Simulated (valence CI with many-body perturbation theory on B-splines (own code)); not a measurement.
# Sg XXVI: magnetic and hyperfine properties of the levels

Calculated by relativistic CI+MBPT: three valence electrons over a frozen Dirac-Fock core [Xe] 4f14 5d10, a basis of 7 s, 7 p, 7 d, 7 f, 4 g, 2 h functions for each j, with the one-electron correlation potential Σ1, the two-electron term Σ2, the three-electron term Σ3, Breit, model QED; selected CI, second order for the rest, scaled by the run's own slope (own B-spline code, finite nucleus).

No measured spectrum was set against this ion. As an estimate, terms of the open shell hold to a few per cent of their energy, and close levels can change places; configurations with another count of f electrons can be misplaced by thousands of cm⁻¹. Excitations out of the core, of the other parity, are not computed and may begin above about 138 eV (a cautious bound); beyond it only levels of the ground parity were kept, without lifetimes. The start configuration was taken from a lighter ion of the sequence.

A/g_I is the dipole constant over the nuclear g factor μ/I (μ in nuclear magnetons, uniformly magnetised nucleus), B/Q the quadrupole constant per barn. Both hold the static response of the core; the bare values leave it out. Large factors of s and p1/2 electrons are usually good to 5 to 10 %; those of open d and f shells near neutrality can be off by tens of per cent, and small factors of p3/2, d and f electrons come from cancelling terms and can be off by a factor of two or in sign, in half-filled shells by more. B is blank for J = 1/2, where it vanishes, and for nearly pure S terms. Energies count from the lowest level.

Levels are named by their leading jj configuration (3d3/2^4 stands for four electrons in 3d with j = 3/2), which in mixed levels can hold well under half, so a name can repeat and another be missing. Letters in brackets count levels of one name in rising energy.

| Level | E (eV) | g | A/g_I (MHz) | A/g_I bare | B/Q (MHz/b) | B/Q bare |
| --- | --- | --- | --- | --- | --- | --- |
| (5f5/2 6s^2) J=5/2 | 0.000 | 0.854 | 3250 | 3620 | 6070 | 4760 |
| (5f5/2^2 6s) J=7/2 | 0.610 | 0.699 | -130000 | -123000 | 4770 | 3680 |
| (5f5/2^2 6s) J=9/2 | 1.644 | 0.984 | 125000 | 119000 | 4860 | 3740 |
| (5f5/2^2 6s) J=3/2 | 2.348 | 0.496 | -236000 | -225000 | -1890 | -1430 |
| (5f5/2^2 6s) J=5/2 | 3.141 | 1.052 | 222000 | 211000 | -2760 | -2090 |
| (5f5/2^3) J=9/2 | 4.361 | 0.799 | 4770 | 4150 | 819 | 675 |
| (5f7/2 6s^2) J=7/2 | 5.681 | 1.141 | 2160 | 2670 | 7120 | 5130 |
| (5f5/2 5f7/2 6s) J=11/2 [a] | 6.260 | 1.125 | 102000 | 97000 | 6200 | 4460 |
| (5f5/2 5f7/2 6s) J=9/2 [a] | 6.673 | 1.061 | -2040 | -1120 | 3680 | 2550 |
| (5f5/2 5f7/2 6s) J=7/2 [a] | 6.885 | 1.177 | 82800 | 79400 | -691 | -712 |
| (5f5/2^3) J=3/2 | 7.185 | 0.774 | 4810 | 4010 | -438 | -371 |
| (5f5/2^2 6s) J=1/2 | 7.369 | 2.350 | 1120000 | 1060000 |  |  |
| (5f5/2 5f7/2 6s) J=9/2 [b] | 7.822 | 1.061 | 43800 | 42200 | 3100 | 2270 |
| (5f5/2 5f7/2 6s) J=5/2 [a] | 7.995 | 1.018 | -101000 | -94900 | -1160 | -1020 |
| (5f5/2 5f7/2 6s) J=7/2 [b] | 8.346 | 0.984 | -46500 | -43500 | 54.3 | 4.81 |
| (5f5/2^3) J=5/2 | 9.091 | 0.781 | 4970 | 4140 | 813 | 629 |
| (5f5/2^2 5f7/2) J=11/2 [a] | 9.092 | 0.977 | 2870 | 3170 | 1910 | 1320 |
| (5f5/2 5f7/2 6s) J=13/2 | 9.132 | 1.175 | 94700 | 90800 | 9710 | 6930 |
| (5f5/2 5f7/2 6s) J=3/2 [a] | 9.966 | 1.371 | 18800 | 19100 | 2440 | 1680 |
| (5f5/2 5f7/2 6s) J=5/2 [b] | 9.979 | 1.272 | 197000 | 188000 | -3200 | -2470 |
| (5f5/2 5f7/2 6s) J=11/2 [b] | 10.350 | 0.986 | -83100 | -78000 | 11000 | 8030 |
| (5f5/2^2 5f7/2) J=9/2 [a] | 10.772 | 1.004 | 2620 | 3240 | -1820 | -1400 |
| (5f5/2 5f7/2 6s) J=3/2 [b] | 11.206 | 1.254 | 132000 | 126000 | -2070 | -1530 |
| (5f5/2^2 5f7/2) J=13/2 | 11.536 | 1.031 | 2320 | 3060 | 5090 | 3550 |
| (5f5/2^2 5f7/2) J=5/2 [a] | 11.679 | 0.976 | 2860 | 3030 | -3650 | -2740 |
| (5f5/2^2 5f7/2) J=3/2 [a] | 11.708 | 1.333 | -921 | 1450 | -1650 | -1350 |
| (5f5/2^2 5f7/2) J=7/2 [a] | 11.943 | 1.002 | 2650 | 3210 | -4020 | -3000 |
| (5f5/2 5f7/2 6s) J=1/2 | 12.404 | 1.037 | -306000 | -291000 |  |  |
| (5f7/2^2 6s) J=9/2 | 12.968 | 1.208 | 135000 | 129000 | -260 | -142 |
| (5f5/2^2 5f7/2) J=15/2 | 13.057 | 1.055 | 2050 | 3020 | 8880 | 6200 |
| (5f5/2^2 5f7/2) J=7/2 [b] | 13.068 | 1.067 | 1900 | 2560 | 2220 | 1490 |
| (5f7/2^2 6s) J=13/2 | 13.270 | 1.129 | 95000 | 90600 | 11200 | 8240 |
| (5f5/2^2 5f7/2) J=1/2 | 14.074 | 0.265 | 10700 | 8630 |  |  |
| (5f5/2^2 5f7/2) J=3/2 [b] | 14.096 | 1.064 | 2040 | 3080 | 1110 | 939 |
| (5f5/2^2 5f7/2) J=5/2 [b] | 14.112 | 1.130 | 1330 | 2700 | 3570 | 2670 |
| (5f5/2^2 5f7/2) J=11/2 [b] | 14.200 | 1.057 | 2000 | 2810 | 3450 | 2230 |
| (5f7/2^2 6s) J=7/2 | 14.257 | 1.067 | -126000 | -119000 | -1030 | -782 |
| (5f7/2^2 6s) J=11/2 | 14.315 | 1.029 | -87800 | -82700 | 9210 | 6690 |
| (5f5/2^2 5f7/2) J=9/2 [b] | 14.852 | 1.118 | 1370 | 2500 | 3330 | 2210 |
| (5f5/2 5f7/2^2) J=13/2 [a] | 15.374 | 1.023 | 2390 | 2750 | 4940 | 3580 |

The run behind this took 5.2 min of wall time on one thread of Intel Xeon at 2.3 GHz. The host was shared with other jobs.
